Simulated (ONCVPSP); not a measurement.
**phosphorus ONCV: all-electron and pseudo phase curves**

phosphorus, optimised norm-conserving Vanderbilt (ONCV), made with ONCVPSP 4.0.1 (PBE, scalar-relativistic). Core [Ne], reference 3s1 3p4. Waves: 3s: rc 1.65 bohr, ncon 4, nbas 8, qcut 4.2 1/bohr, 2 projectors, debl 3.8 Ha; 3p: rc 1.70 bohr, ncon 3, nbas 8, qcut 4 1/bohr, 2 projectors, debl 2.6 Ha. Local part: polynomial inside 1.30 bohr (lpopt 2, dvloc0 2 Ha). Core correction: none.

The phase is arctan(r·R′/R) of the radial function R(r), unwrapped; energies in Ha, scanned from -2 to 5 Ha. A pole is an energy at which the radial function vanishes at the test radius. The pseudo phase is shifted by a multiple of π to meet the all-electron one at the reference energy, and phase errors are pseudo minus all-electron; the curves can meet again beyond the range given. Levels narrower than the energy grid can be missing from the lists of poles.

| channel | radius (bohr) | reference energy (Ha) | poles, all-electron | poles, pseudo | unbroken range about the reference energy with phases within 0.05 rad | phase error 1 Ha above the reference energy (rad) |
| --- | --- | --- | --- | --- | --- | --- |
| s | 1.68 | -0.54 | 1.68 | 1.68 | below 4.8 | -0.001 |
| p | 1.73 | -0.22 | 1.96 | 1.96 | below 4.5 | -0.000 |

Phases in the s channel:

```csv
E (Ha),all-electron,pseudo
-1.98,0.826,0.823
-1.62,0.565,0.561
-1.26,0.113,0.111
-0.90,-0.465,-0.465
-0.54,-0.898,-0.898
-0.18,-1.149,-1.149
0.18,-1.298,-1.298
0.54,-1.395,-1.396
0.90,-1.465,-1.465
1.26,-1.519,-1.519
1.62,-1.564,-1.564
1.98,-1.604,-1.605
2.34,-1.643,-1.643
2.70,-1.683,-1.683
3.06,-1.726,-1.726
3.42,-1.779,-1.779
3.78,-1.847,-1.848
4.14,-1.946,-1.949
4.50,-2.107,-2.121
4.86,-2.413,-2.468
```

Cost: the ONCVPSP run behind this took 2.2 s of wall time on one thread (processor not recorded).
